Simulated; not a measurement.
Results of a calculation; reference values are marked as such.
Bh0.25+, configuration [Rn] 5f14 7s(up 0.5, down 0.5) 6d(up 3, down 2.75) (fractional occupations, a model configuration).

Code: a radial shooting solver on a logarithmic mesh with Libxc functionals. Model: scalar-relativistic Kohn-Sham, r2SCAN, spin-polarised, spherical densities, finite nucleus; meta-GGA in the generalised Kohn-Sham scheme; Fermi nuclear charge, rms radius 5.97 fm (estimated from 0.836 A^(1/3) + 0.57 fm).

Energy parts (hartree):
part                        energy
total                  -41484.8488
kinetic                 52914.9799
electron-nucleus      -108776.2674
Hartree                 15001.3887
exchange-correlation     -624.9501

Orbitals (lengths in bohr, moments of r in powers of bohr; r(max) is where P^2 peaks):
orbital  occ.  eigenvalue (hartree)    r(max)      <r>       <r^4>
1s down     1             -6248.780  0.005937  0.01069   8.311e-08
1s up       1             -6248.780  0.005937  0.01069   8.311e-08
2s up       1             -1245.616   0.03746  0.04482  0.00001044
2s down     1             -1245.615   0.03746  0.04482  0.00001044
2p up       3             -965.2580   0.03389  0.04411  0.00001161
2p down     3             -965.2578   0.03389  0.04411  0.00001161
3s up       1             -330.0086    0.1076   0.1164   0.0003685
3s down     1             -330.0086    0.1076   0.1164   0.0003685
3p up       3             -254.4686    0.1146   0.1246   0.0005120
3p down     3             -254.4686    0.1146   0.1246   0.0005120
3d up       5             -203.8743   0.09472   0.1146   0.0004085
3d down     5             -203.8742   0.09472   0.1146   0.0004085
4s up       1             -91.94400    0.2385   0.2488    0.006953
4s down     1             -91.94382    0.2385   0.2488    0.006953
4p up       3             -67.39617    0.2629   0.2754     0.01072
4p down     3             -67.39605    0.2629   0.2754     0.01072
4d up       5             -48.02921    0.2655   0.2845     0.01310
4d down     5             -48.02904    0.2655   0.2845     0.01310
4f up       7             -29.38933    0.2254   0.2720     0.01242
4f down     7             -29.38915    0.2254   0.2720     0.01242
5s up       1             -22.60316    0.4802   0.4983      0.1069
5s down     1             -22.60256    0.4802   0.4983      0.1069
5p up       3             -14.61785    0.5435   0.5705      0.1881
5p down     3             -14.61739    0.5435   0.5705      0.1881
5d up       5              -7.72752    0.6001   0.6493      0.3384
5d down     5              -7.72717    0.6001   0.6493      0.3383
6s up       1              -3.67474    0.9780    1.057       2.223
6s down     1              -3.67276    0.9778    1.057       2.217
6p up       3              -1.68697     1.191    1.337       6.054
6p down     3              -1.68198     1.190    1.336       6.028
5f up       7              -1.38638    0.6846   0.8303       1.217
5f down     7              -1.38543    0.6846   0.8299       1.213
7s up     0.5              -0.32049     2.446    2.866       135.0
7s down   0.5              -0.31489     2.453    2.880       138.2
6d up       3              -0.21125     1.661    2.203       66.02
6d down  2.75              -0.20464     1.660    2.213       68.06

The highest occupied level is 6d down at -5.569 eV. The spin density at the nucleus is -2.52 e/bohr^3 (1s 0.03, 2s -0.63, 3s 0.32, 4s 0.66, 5s 0.02, 6s -10.07, 7s 7.15).

Timing: the run behind this needed 0.42 s on one thread (processor not recorded).
